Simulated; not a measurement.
A made-up structure of CH$_{4}$B$_{2}$O, singlet:

```json
{"atom": "C1", "x (Å)": "-0.4086", "y (Å)": "0.9321", "z (Å)": "-0.7699"}
{"atom": "B2", "x (Å)": "0.0076", "y (Å)": "-0.2303", "z (Å)": "0.1540"}
{"atom": "B3", "x (Å)": "0.3366", "y (Å)": "-1.5051", "z (Å)": "1.0123"}
{"atom": "O4", "x (Å)": "1.0460", "y (Å)": "-0.3242", "z (Å)": "1.0739"}
{"atom": "H5", "x (Å)": "-0.0688", "y (Å)": "1.9025", "z (Å)": "-0.3998"}
{"atom": "H6", "x (Å)": "0.0589", "y (Å)": "0.7706", "z (Å)": "-1.7489"}
{"atom": "H7", "x (Å)": "1.9204", "y (Å)": "-0.0220", "z (Å)": "1.3654"}
{"atom": "H8", "x (Å)": "0.5138", "y (Å)": "-2.5071", "z (Å)": "1.6221"}
```

It is relaxed with PBE-D4/def2-SVP and then PBE0-D4/def2-TZVP. Atoms count as bonded within 1.22 times the sum of their covalent radii (H–H: 0.88 Å). The end point is not checked to be a true minimum.

Q: Does its bonding change? (Judge from chemistry; the calculation decides.)

A: By the calculation: Yes. Formed: none; broken: B2–O4.

Where it ends: The first stage lowers the energy by 3.37 eV in 17 steps. It ends as CH₄B₂O ([CH2][B][BH][OH]):
```
8
angstrom
C -0.3253 0.9092 -1.1464
B 0.2024 0.1379 -0.1229
B 0.7722 -0.8817 1.0429
O 1.5611 -0.4354 2.0511
H -0.1478 1.9772 -1.2346
H -0.9527 0.4867 -1.9268
H 1.8239 -1.1286 2.6615
H 0.4719 -2.0487 0.9843
```

Labels in which every atom is bracketed show which atoms are joined, not bond orders.

For scale, one of the runs: PBE0-D4/def2-TZVP relaxation, 148 basis functions, launched by `dft run in.yaml --threads 2 --pin off --events-out ev --progress --plain --max-ram 4352MiB`. Hardware: 2 CPU threads of an Intel Xeon Platinum 8488C, shared host. Wall time about 15 s.
